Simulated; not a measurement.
Db I, 105 electrons, occupied as [Rn] 5f11 6d2 7s2 7p4 (not the ground configuration). Calculated with a radial shooting solver on a logarithmic mesh with Libxc functionals: scalar-relativistic Kohn-Sham, PBEsol, spin-polarised, spherical densities, point nucleus; open shells are filled with parallel spins first (spin-orbit coupling, left out, can overturn this in heavy ions).

Normalised radial functions P(r) = r R(r), r in bohr:

r	5f down
0.001256	0.0000
0.001473	0.0000
0.001729	0.0000
0.002029	0.0000
0.002381	0.0000
0.002794	0.0000
0.003279	0.0000
0.003848	0.0000
0.004552	0.0000
0.005342	0.0000
0.006268	0.0001
0.007356	0.0001
0.008633	0.0002
0.01013	0.0004
0.01189	0.0007
0.01395	0.0012
0.01637	0.0021
0.01937	0.0037
0.02273	0.0063
0.02667	0.0107
0.0313	0.0179
0.03673	0.0293
0.0431	0.0470
0.05058	0.0739
0.05936	0.1131
0.06965	0.1679
0.0824	0.2449
0.09669	0.3365
0.1135	0.4406
0.1332	0.5453
0.1563	0.6303
0.1834	0.6688
0.2152	0.6315
0.2525	0.4958
0.2963	0.2554
0.3506	-0.0898
0.4114	-0.4603
0.4828	-0.8073
0.5665	-1.0666
0.6648	-1.1943
0.7802	-1.1820
0.9156	-1.0548
1.074	-0.8571
1.261	-0.6360
1.492	-0.4206
1.75	-0.2564
2.054	-0.1406
2.41	-0.0687
2.829	-0.0295
3.319	-0.0109
3.895	-0.0034
4.571	-0.0009
5.364	-0.0002
6.346	0.0000
7.447	0.0000
8.739	0.0000
10.26	0.0000
12.03	0.0000

5f down: eigenvalue -52.452 eV, 1 radial node at r = 0.337 bohr, <r> = 0.844 bohr, 90 % of the charge inside 1.29 bohr.

The calculation behind this took 0.4 s on one thread (processor not recorded).
